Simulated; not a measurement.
The gradient vanishes at this geometry of C5H6 (point group Cs).

```xyz
11

C      2.4547    -0.0659     0.4604
C     -0.9696     0.8011    -0.3449
C     -1.1451    -0.4714     0.4091
C      0.0277    -0.3162    -0.5273
C      1.3479    -0.1819     0.0070
H      3.4351     0.0360     0.8606
H     -1.6341     1.0079    -1.1740
H     -0.6296     1.6721     0.1992
H     -0.9250    -0.4696     1.4682
H     -1.9316    -1.1498     0.1044
H     -0.0304    -0.8622    -1.4625
```
Charge 0, spin multiplicity 1.

Task: A frequency calculation with PBE0-D3(BJ)/def2-TZVP, restricted follows. What does it show?

Result: Minimum. Modes (cm⁻¹): 204, 210, 512, 528, 636, 695, 767, 819, 832, 923, 988, 1060, 1079, 1115, 1140, 1200, 1232, 1388, 1461, 1503, 2236, 3159, 3163, 3173, 3245, 3259, 3486. The finite-difference Hessian keeps the D3 coordination weights fixed. Another start of this set ends 9.60 kcal/mol lower at this level (C=C=CC=C; Cs).
